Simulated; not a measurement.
Initial-state core-level shifts of neutral protactinium when its valence configuration changes from [Rn] 5f2 6d1 7s2. All-electron calculation, scalar-relativistic Kohn-Sham, r2SCAN, spin-polarised, spherical densities, finite nucleus; open shells are filled with parallel spins first (spin-orbit coupling, left out, can overturn this in heavy ions); meta-GGA in the generalised Kohn-Sham scheme; Fermi nuclear charge, rms radius 5.6995 fm. Program: a radial shooting solver on a logarithmic mesh with Libxc functionals. Shifts are changes of the shell-averaged eigenvalues in eV (positive: less bound); the change of the density at the nucleus, which sets a Mossbauer isomer shift, is in e/bohr^3, on a base of 6.295e+06.

| valence | 2p | 3d | 4p | 4f | density at nucleus |
|---|---|---|---|---|---|
| 5f1.5 6d1.5 7s2 | -2.106 | -2.263 | -2.246 | -2.260 | +53.6 |
| 5f2 6d2 7s1 | +1.163 | +1.142 | +1.139 | +1.137 | -125.8 |
| 5f2 7s2 7p1 | -2.425 | -2.402 | -2.396 | -2.393 | +37.0 |
| 5f0.5 6d1.5 7s2 7p1 | -9.554 | -10.069 | -9.981 | -10.026 | +218.9 |
| 5f2.5 6d1 7s1.5 | +2.376 | +2.501 | +2.489 | +2.500 | -115.3 |
| 5f1.5 6d1 7s2 7p0.5 | -3.422 | -3.571 | -3.550 | -3.563 | +74.2 |
| 5f2 6d3 | +1.922 | +1.885 | +1.879 | +1.876 | -270.9 |
| 5f3 7s2 | +3.606 | +3.859 | +3.843 | +3.867 | -92.4 |
| 5f0.5 6d2.5 7s1 7p1 | -7.792 | -8.317 | -8.245 | -8.292 | +34.6 |

Timing: 10 timed runs behind this took 0.27 to 0.54 s of wall time each (median 0.33 s), on one thread (processor not recorded).
